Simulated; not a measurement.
Reactions of `FC#CCCCl`.

Calculated with an electronic-structure code (gas phase, PBE0-D4/def2-TZVP geometries, no zero-point term in ΔE). CCSD(T)/CBS adds triple-zeta CCSD(T) − MP2 to the extrapolated MP2 energy (def2 sets, frozen cores). This one scheme is used for every species. Functionals use def2-TZVPP. For Ge, Se outer-core shells are correlated without core-valence functions, which leaves a few kJ/mol of doubt a bond. Scalar relativity is left out up to krypton. One conformer a species, not always the lowest.

| reaction | PBE0-D4 (kcal/mol) | r2SCAN-D4 (kcal/mol) | CCSD(T)/CBS(def2) (kcal/mol) |
| --- | --- | --- | --- |
| `FC#CCCCl` + H₂Se → `FC#C[SeH]` + `CCCl` | 4.6 | 4.3 | 5.0 |
| `FC#CCCCl` + `[OH][AlH2]` → `[AlH2][O]CCCl` + `C#CF` | 15.8 | 15.1 | 15.1 |
| `FC#CCCCl` + H₂ → `CCCl` + `C#CF` | -10.2 | -10.3 | -11.0 |
| `FC#CCCCl` + GeH₄ → `FC#C[CH2][GeH3]` + `CCl` | -4.5 | -4.4 | -4.9 |

Largest T1 diagnostic: 0.013, for `C#CF`.

Wall-clock times of runs on species here: PBE0-D4/def2-TZVP vibrational analysis (9 runs), 0.15 s to 3.1 min each. They ran on 2 to 4 threads of AMD EPYC 7R13 or Arm Neoverse V1 (where recorded). Some shared hosts; development build.
